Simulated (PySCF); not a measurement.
An unknown gives this computed stick spectrum. Computed with TDDFT wB97X-D/def2-SVPD, vertical, gas phase, core orbitals frozen in the response, def2 core potentials past Kr (PySCF 2.14.0, density-fitted response routines). Geometries: PBE0-D3(BJ)/def2-SVP, one conformer each. Atoms past krypton carry core potentials; spin–orbit coupling is left out.

```json
{"state": "S1", "E (eV)": "7.22", "λ (nm)": "171.6", "f": "0.026"}
{"state": "S2", "E (eV)": "7.39", "λ (nm)": "167.9", "f": "0.021"}
{"state": "S3", "E (eV)": "7.80", "λ (nm)": "158.9", "f": "0.094"}
{"state": "S4", "E (eV)": "7.93", "λ (nm)": "156.3", "f": "0.251"}
{"state": "S5", "E (eV)": "8.02", "λ (nm)": "154.7", "f": "0.111"}
{"state": "S6", "E (eV)": "8.02", "λ (nm)": "154.6", "f": "0.0084"}
{"state": "S7", "E (eV)": "8.04", "λ (nm)": "154.2", "f": "0.103"}
{"state": "S8", "E (eV)": "8.23", "λ (nm)": "150.7", "f": "0.106"}
{"state": "S9", "E (eV)": "8.34", "λ (nm)": "148.6", "f": "0.276"}
{"state": "S10", "E (eV)": "8.38", "λ (nm)": "148.0", "f": "0.052"}
```

Triplets computed (Tamm–Dancoff): 6.72, 7.00, 7.17, 7.41 eV.

Orbital energies (eV): HOMO-3 -11.70, HOMO-2 -10.39, HOMO-1 -10.07, HOMO -9.38, LUMO 1.82, LUMO+1 2.08, LUMO+2 2.37.

Question: Which candidate is it?
A. `[H][Sn]([H])([CH3])[CH2]C` (SnH2MeEt)
B. `[H][Sn]([H])([H])[CH](C)C` (Sn(iPr)H3)
C. `[H][Si]([H])([H])C(C)C` (Si(iPr)H3)

Answer: A. Its S1 lies at 7.22 eV; the nearest of the others has S1 at 6.95 eV. S1 is HOMO→LUMO (73%), HOMO→LUMO+2 (15%). Löwdin shares by element: HOMO carbon 56%, tin 21% (atoms not listed hold the other 24%); LUMO tin 58%, hydrogen 13% or more, carbon 8% or more (atoms not listed hold the other 21%). At the same level the other candidates give, for their lowest levels:
- `[H][Sn]([H])([H])[CH](C)C`: 6.95 eV (f 0.004); 7.45 eV (f 0.014); 7.56 eV (f 0.041); 7.56 eV (f 0.473); 8.09 eV (f 0.022); T1 6.30 eV; HOMO -9.25, LUMO 1.65 eV
- `[H][Si]([H])([H])C(C)C`: 7.82 eV (f 0.002); 8.48 eV (f 0.020); 8.55 eV (f 0.001); 8.82 eV (f 0.248); 8.88 eV (f 0.142); T1 7.49 eV; HOMO -9.98, LUMO 2.09 eV

Time and hardware: 3 timed runs behind this (TDDFT wB97X-D/def2-SVPD; inputs of 14 atoms) took 30 s to 3.9 min of wall time each, on one thread of various AMD EPYC and Intel Xeon processors. The hosts were shared with other jobs, which can slow a run.
